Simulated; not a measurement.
Reaction (cleavage of the Si–Si bond): `O[SiH2][SiH]([SiH3])S` + `OCS` → `OCS[SiH3]` + `O[SiH2][SiH2]S`

Program: an electronic-structure code. Geometries: PBE0-D4/def2-TZVP. ΔE: electronic, gas phase. CBS: MP2 limit from def2 TZ/QZ plus the TZ coupled-cluster correction, frozen cores. Functionals use def2-TZVPP. B3LYP here is the variant with VWN-RPA as its local correlation; programs differ in this. One conformer a species, not always the lowest.

```tsv
level	ΔE (kJ/mol)
B3LYP-D4	-52.5
HF/def2-QZVPP	-58.2
```

**Question.** What does CCSD(T)/CBS give? (Estimate.)

**Answer.** The program gave: -53.5 kJ/mol. The listed levels differ from it by 1.0, -4.7 kJ/mol.

Largest T1 diagnostic among the species: 0.013.

CCSD(T)/CBS has its own doubt, a few kJ/mol and more with outer-core shells, so smaller differences from it don't rank the levels.

Wall times of runs on species here: CCSD(T)/def2-TZVPP single point (4 runs), 12 s to 16 min each. They ran on 2 to 4 threads of various Arm Neoverse and Intel Xeon processors. Shared hosts; development build.
